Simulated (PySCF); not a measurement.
C5H7NSi.
Numbering: `[SiH3:1][c:2]1[cH:3][cH:4][cH:5][cH:6][n:7]1` (hydrogens: H8, H9, H10 on Si1; H11 on C3; H12 on C4; H13 on C5; H14 on C6)

Structure used (PBE0-D3(BJ)/def2-SVP), in Å, numbered top down from 1:
```
atom  x, y, z in Å
Si1    2.7982   -0.5263   -0.1414
C2     0.9110   -0.4175   -0.1639
C3     0.1973    0.7764   -0.0050
C4    -1.1959    0.7423   -0.0384
C5    -1.8280   -0.4819   -0.2283
C6    -1.0340   -1.6212   -0.3777
N7     0.2930   -1.5961   -0.3474
H8     3.2943   -1.0676   -1.4409
H9     3.3757    0.8376    0.0728
H10    3.2445   -1.4252    0.9633
H11    0.7283    1.7201    0.1423
H12   -1.7787    1.6590    0.0823
H13   -2.9169   -0.5601   -0.2616
H14   -1.5005   -2.6018   -0.5292
```

Level: PBE0/def2-SVPD in PySCF, non-relativistic, on one gas-phase PBE0-D3(BJ)/def2-SVP geometry that isn't relaxed in the solvent. The solvent is an IEF-PCM continuum (Bondi radii, 1.10 Å for H, scaled by 1.2), and excitations are vertical TDDFT with non-equilibrium linear response and a frozen core. Only the electrostatic response of the medium enters.

Gas-phase singlets (H = HOMO, L = LUMO):

```csv
state,E (eV),λ (nm),f,leading configuration
S1,4.463,278,0.004,H→L 99%
S2,4.859,255,0.000,H→L+1 99%
S3,5.443,228,0.071,H-1→L 70%
S4,6.172,201,0.101,H-1→L+1 55%
S5,6.743,184,0.001,H-3→L 73%
```

**Question.** Give the list for tetrahydrofuran (ε = 7.426), n² = 1.97.

**Answer.** 
```
state  E (eV)  λ (nm)      f  leading configuration  change by rank (eV)
   S1   4.590     270  0.005                H→L 99%               +0.127
   S2   5.025     247  0.000              H→L+1 99%               +0.166
   S3   5.411     229  0.119              H-1→L 75%               -0.032
   S4   6.126     202  0.134            H-1→L+1 58%               -0.046
   S5   6.727     184  0.001              H-3→L 91%               -0.016
```

**Question.** What are the lowest 5 singlets in acetone (ε = 20.49)?

**Answer.** 
| state | E (eV) | λ (nm) | f | leading configuration | change by rank (eV) |
| --- | --- | --- | --- | --- | --- |
| S1 | 4.617 | 269 | 0.005 | H→L 99% | +0.154 |
| S2 | 5.057 | 245 | 0.000 | H→L+1 99% | +0.198 |
| S3 | 5.415 | 229 | 0.116 | H-1→L 75% | -0.028 |
| S4 | 6.131 | 202 | 0.127 | H-1→L+1 57% | -0.041 |
| S5 | 6.723 | 184 | 0.001 | H-3→L 92% | -0.020 |

**Question.** How do the frontier levels move from gas to acetone?

**Answer.** 
```
orbital  gas (eV)  solvent (eV)  change (eV)                  Löwdin shares, gas               Löwdin shares, solvent
 LUMO+2      0.58          0.61        +0.03  Si1 30 %, C3 10 %, H11 8 %, C4 8 %     Si1 40 %, C2 8 %, C3 8 %, H9 7 %
 LUMO+1     -0.80         -0.74        +0.06  C3 23 %, C6 22 %, C5 13 %, C2 12 %   C3 23 %, C6 22 %, C5 13 %, C2 11 %
   LUMO     -1.22         -1.19        +0.03  N7 20 %, C4 20 %, C2 17 %, C5 15 %   N7 20 %, C4 20 %, C2 17 %, C5 15 %
   HOMO     -7.32         -7.46        -0.14  N7 54 %, C2 13 %, C6 10 %, Si1 6 %   N7 52 %, C2 13 %, C6 10 %, Si1 6 %
 HOMO-1     -7.75         -7.71        +0.04  C2 20 %, C5 20 %, C3 18 %, C6 17 %   C2 20 %, C5 20 %, C3 18 %, C6 18 %
 HOMO-2     -8.50         -8.48        +0.02  C4 27 %, N7 25 %, C3 15 %, C5 11 %   C4 28 %, N7 24 %, C3 16 %, C5 12 %
 HOMO-3     -9.52         -9.50        +0.02  Si1 24 %, C2 19 %, H10 9 %, H8 8 %  C2 21 %, Si1 18 %, N7 10 %, C3 10 %
```

The HOMO–LUMO gap goes from 6.11 to 6.27 eV. Rows go by rank; for HOMO-3 and LUMO+2 the atom shares or the degeneracy differ between the runs, so the row needn't follow one orbital.

Hardware: Arm Neoverse N1, one thread, shared host with 64 logical CPUs at a one-minute load of 58. Cost: 49 s wall, 0.91 GiB resident at most. This is the whole response run at PBE0/def2-SVPD in acetone, SCF included.
